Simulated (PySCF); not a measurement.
Ligand exchange on a metal centre used in film growth or etching (Zr Cl-OCH3). Gas-phase values, no solvent. One relaxed conformer stands for each flexible species; it need not be the lowest.

The HOMO from two functionals at the same geometries (r2SCAN-D4/def2-SVP), both in PySCF: PBE-D3(BJ)/def2-TZVP and TPSSh-D3(BJ)/def2-TZVP. 

```tsv
species	PBE-D3(BJ)/def2-TZVP (eV)
0 of 4 Cl replaced by OCH3	-8.34
1 of 4 Cl replaced by OCH3 ([Zr(Cl)3(OCH3)])	-7.71
2 of 4 Cl replaced by OCH3 ([Zr(Cl)2(OCH3)2])	-7.10
4 of 4 Cl replaced by OCH3	-6.01
```

What does TPSSh-D3(BJ)/def2-TZVP give for each?


- 0 of 4 Cl replaced by OCH3: -9.01
- 1 of 4 Cl replaced by OCH3 ([Zr(Cl)3(OCH3)]): -8.40
- 2 of 4 Cl replaced by OCH3 ([Zr(Cl)2(OCH3)2]): -7.81
- 4 of 4 Cl replaced by OCH3: -6.70
Over these rows, drawn at random from the members with no instability flagged (it was tested for open shells, ions and some series alone), PBE minus TPSSh-D3(BJ): mean +0.69 eV, from +0.67 eV to +0.71 eV.
